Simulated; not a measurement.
Consider the substitution at a C–Si bond: `C=C[SiH2]Cl` + `[OH][AlH2]` → `C=C[O][AlH2]` + `[SiH3]Cl`.

Calculated with an electronic-structure code (gas phase, PBE0-D4/def2-TZVP geometries, no zero-point term in ΔE). CCSD(T)/CBS adds triple-zeta CCSD(T) − MP2 to the extrapolated MP2 energy (def2 sets, frozen cores). This one scheme is used for every species. Functionals use def2-TZVPP. B3LYP here is the variant with VWN-RPA as its local correlation; programs differ in this. HSE06 is defined as in plane-wave codes. One conformer a species, not always the lowest.

```json
{"level": "LDA (SPW92)", "ΔE (kcal/mol)": "12.4", "difference from CCSD(T)/CBS": "-4.9"}
{"level": "PBE-D4", "ΔE (kcal/mol)": "14.2", "difference from CCSD(T)/CBS": "-3.1"}
{"level": "revPBE-D4", "ΔE (kcal/mol)": "14.6", "difference from CCSD(T)/CBS": "-2.7"}
{"level": "BLYP-D4", "ΔE (kcal/mol)": "13.8", "difference from CCSD(T)/CBS": "-3.5"}
{"level": "r2SCAN-D4", "ΔE (kcal/mol)": "14.6", "difference from CCSD(T)/CBS": "-2.7"}
{"level": "B97M-V", "ΔE (kcal/mol)": "14.7", "difference from CCSD(T)/CBS": "-2.6"}
{"level": "PBE0-D4", "ΔE (kcal/mol)": "14.8", "difference from CCSD(T)/CBS": "-2.5"}
{"level": "r2SCANh-D4", "ΔE (kcal/mol)": "14.8", "difference from CCSD(T)/CBS": "-2.5"}
{"level": "HSE06-D4", "ΔE (kcal/mol)": "14.7", "difference from CCSD(T)/CBS": "-2.6"}
{"level": "BHLYP-D4", "ΔE (kcal/mol)": "14.5", "difference from CCSD(T)/CBS": "-2.8"}
{"level": "CAM-B3LYP-D4", "ΔE (kcal/mol)": "13.8", "difference from CCSD(T)/CBS": "-3.5"}
{"level": "ωB97X-V", "ΔE (kcal/mol)": "14.5", "difference from CCSD(T)/CBS": "-2.8"}
{"level": "ωB97M-V", "ΔE (kcal/mol)": "15.7", "difference from CCSD(T)/CBS": "-1.6"}
{"level": "B2PLYP", "ΔE (kcal/mol)": "15.0", "difference from CCSD(T)/CBS": "-2.3"}
{"level": "PBE-QIDH", "ΔE (kcal/mol)": "15.9", "difference from CCSD(T)/CBS": "-1.4"}
{"level": "PBE", "ΔE (kcal/mol)": "13.7", "difference from CCSD(T)/CBS": "-3.6"}
{"level": "revPBE", "ΔE (kcal/mol)": "13.8", "difference from CCSD(T)/CBS": "-3.5"}
{"level": "BLYP", "ΔE (kcal/mol)": "12.8", "difference from CCSD(T)/CBS": "-4.5"}
{"level": "r2SCAN", "ΔE (kcal/mol)": "14.5", "difference from CCSD(T)/CBS": "-2.8"}
{"level": "PBE0", "ΔE (kcal/mol)": "14.3", "difference from CCSD(T)/CBS": "-3.0"}
{"level": "B3LYP", "ΔE (kcal/mol)": "13.4", "difference from CCSD(T)/CBS": "-3.9"}
{"level": "r2SCANh", "ΔE (kcal/mol)": "14.6", "difference from CCSD(T)/CBS": "-2.7"}
{"level": "r2SCAN0", "ΔE (kcal/mol)": "14.9", "difference from CCSD(T)/CBS": "-2.4"}
{"level": "HSE06", "ΔE (kcal/mol)": "14.3", "difference from CCSD(T)/CBS": "-3.0"}
{"level": "BHLYP", "ΔE (kcal/mol)": "13.8", "difference from CCSD(T)/CBS": "-3.5"}
{"level": "CAM-B3LYP", "ΔE (kcal/mol)": "13.4", "difference from CCSD(T)/CBS": "-3.9"}
{"level": "LC-ωPBE", "ΔE (kcal/mol)": "14.8", "difference from CCSD(T)/CBS": "-2.5"}
{"level": "RPA@PBE/def2-TZVPP", "ΔE (kcal/mol)": "15.0", "difference from CCSD(T)/CBS": "-2.3"}
{"level": "HF/def2-SVP", "ΔE (kcal/mol)": "10.1", "difference from CCSD(T)/CBS": "-7.2"}
{"level": "CCSD/def2-SVP", "ΔE (kcal/mol)": "11.2", "difference from CCSD(T)/CBS": "-6.1"}
{"level": "CCSD(T)/def2-SVP", "ΔE (kcal/mol)": "11.1", "difference from CCSD(T)/CBS": "-6.2"}
{"level": "HF/def2-TZVPP", "ΔE (kcal/mol)": "13.2", "difference from CCSD(T)/CBS": "-4.1"}
{"level": "MP2/def2-TZVPP", "ΔE (kcal/mol)": "17.7", "difference from CCSD(T)/CBS": "0.4"}
{"level": "SCS-MP2/def2-TZVPP", "ΔE (kcal/mol)": "16.5", "difference from CCSD(T)/CBS": "-0.8"}
{"level": "CCSD(T)/def2-TZVPP", "ΔE (kcal/mol)": "16.2", "difference from CCSD(T)/CBS": "-1.1"}
{"level": "HF/def2-QZVPP", "ΔE (kcal/mol)": "13.1", "difference from CCSD(T)/CBS": "-4.2"}
{"level": "MP2/def2-QZVPP", "ΔE (kcal/mol)": "18.3", "difference from CCSD(T)/CBS": "1.0"}
{"level": "SCS-MP2/def2-QZVPP", "ΔE (kcal/mol)": "17.1", "difference from CCSD(T)/CBS": "-0.2"}
{"level": "MP2/CBS(def2)", "ΔE (kcal/mol)": "18.7", "difference from CCSD(T)/CBS": "1.4"}
{"level": "CCSD/CBS(def2)", "ΔE (kcal/mol)": "17.0", "difference from CCSD(T)/CBS": "-0.3"}
{"level": "CCSD(T)/CBS", "ΔE (kcal/mol)": "17.3", "difference from CCSD(T)/CBS": "0"}
```

Problem. What do rigid-rotor, harmonic-oscillator terms from PBE0-D4/def2-TZVP frequencies (298.15 K, 1 bar) make of the CCSD(T)/CBS value? (Estimate.)

Solution. The program gave: ΔZPE = -1.1 kcal/mol, ΔH = +16.1 kcal/mol, ΔS = -6 J/(mol·K), ΔG = +16.5 kcal/mol.

Largest T1 diagnostic among the species: 0.013.

In def2-TZVPP, CCSD(T) changes the Hartree–Fock value by +3.0 kcal/mol (the triples alone add +0.2 kcal/mol) and MP2 changes it by +4.5 kcal/mol. At CCSD(T), def2-SVP lies −6.2 kcal/mol from the extrapolated value and def2-TZVPP −1.1 kcal/mol. Leaving LDA and LC-ωPBE aside and taking each functional with its dispersion term where it has one, the values spread over 2.1 kcal/mol, from BLYP-D4 to PBE-QIDH. LDA lies −1.3 kcal/mol from PBE without D4.

CCSD(T)/CBS has its own doubt, a few kJ/mol and more with outer-core shells, so smaller differences from it don't rank the levels.

Wall times of runs on species here (5 to 9 atoms): HSE06-D4/def2-TZVPP single point, 1.3 s; PBE-D4/def2-TZVPP single point (4 runs), 0.7 to 3.6 s each; CAM-B3LYP-D4/def2-TZVPP single point (4 runs), 1 to 4.7 s each; r2SCAN-D4/def2-TZVPP single point (4 runs), 1.3 to 7 s each; PBE0-D4/def2-TZVP relaxation (4 runs), 2.9 to 43 s each; PBE0-D4/def2-TZVP vibrational analysis (4 runs), 13 s to 2.8 min each. They ran on 2 threads of Arm Neoverse V1 (where recorded). Some hosts were shared, so the times are rough. The program was a development build.
